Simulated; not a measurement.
Pu+, configuration [Rn] 5f6 7s1.

Method: scalar-relativistic Kohn-Sham, PBE, spin-polarised, spherical densities, finite nucleus; open shells are filled with parallel spins first (spin-orbit coupling, left out, can overturn this in heavy ions); Fermi nuclear charge, rms radius 5.8948 fm; computed with a radial shooting solver on a logarithmic mesh with Libxc functionals.

Energy parts (Ry):
total: -59098.2257
kinetic: 70035.0135
electron-nucleus: -150060.2662
Hartree: 21908.3683
exchange-correlation: -981.3412

Orbitals (lengths in bohr, moments of r in powers of bohr; r(90%) holds 90 % of the orbital's charge):
orbital  occ.  eigenvalue (Ry)   <1/r>  r(90%)
1s up       1        -8980.063   127.4  0.0245
1s down     1        -8980.062   127.4  0.0245
2s up       1        -1693.392   30.06  0.0868
2s down     1        -1693.390   30.06  0.0868
2p up       3        -1397.273   24.83  0.0851
2p down     3        -1397.272   24.83  0.0851
3s up       1        -430.7911   11.06   0.210
3s down     1        -430.7493   11.06   0.210
3p up       3        -348.9714   9.597   0.221
3p down     3        -348.9277   9.598   0.221
3d up       5        -280.0513   8.882   0.208
3d down     5        -280.0173   8.882   0.208
4s up       1        -111.3626   4.836   0.442
4s down     1        -111.3353   4.835   0.442
4p up       3        -84.63933   4.234   0.482
4p down     3        -84.61672   4.233   0.482
4d up       5        -58.46921   3.824   0.512
4d down     5        -58.44434   3.824   0.511
4f up       7        -31.03376   3.483   0.526
4f down     7        -30.99372   3.483   0.526
5s up       1        -25.21163   2.193   0.903
5s down     1        -25.07579   2.200   0.900
5p up       3        -16.88224   1.886    1.03
5p down     3        -16.70087   1.894    1.02
5d up       5         -8.30420   1.568    1.23
5d down     5         -8.07618   1.576    1.23
5f up       6         -0.67367  0.9752    2.29
5f down     0         -0.43742  0.9486    2.47
6s up       1         -4.12852  0.9327    2.01
6s down     1         -3.88542  0.9239    2.03
6p up       3         -2.16568  0.7313    2.56
6p down     3         -1.97139  0.7184    2.60
7s up       1         -0.68714  0.3359    5.37
7s down     0         -0.57969  0.3318    5.40

The highest occupied level is 5f up at -9.166 eV. The density falls to 0.001 e/bohr^3 at r = 4.54 bohr. For comparison, the ionisation energy in NIST's Atomic Spectra Database is 11.5 eV (semi-empirical). In exact Kohn-Sham theory the highest level is minus the ionisation energy, but local and semilocal functionals leave it too shallow, through self-interaction and a potential that decays too fast; potentials with the right tail come closer. The spin density at the nucleus is 183.1 e/bohr^3 (1s 0.7, 2s -1.6, 3s -14.3, 4s 14.0, 5s -60.1, 6s 41.3, 7s 203.2). Spin moment in Bohr magnetons: 7. The electron density at the nucleus is 8.026e+06 e/bohr^3 (large components only). Summed over all electrons, <r^2> = 73.26 bohr^2, which gives a Langevin (diamagnetic) susceptibility term of -58 x 10^-6 cm^3/mol.

The calculation behind this took 0.44 s of wall time on one thread (processor not recorded).
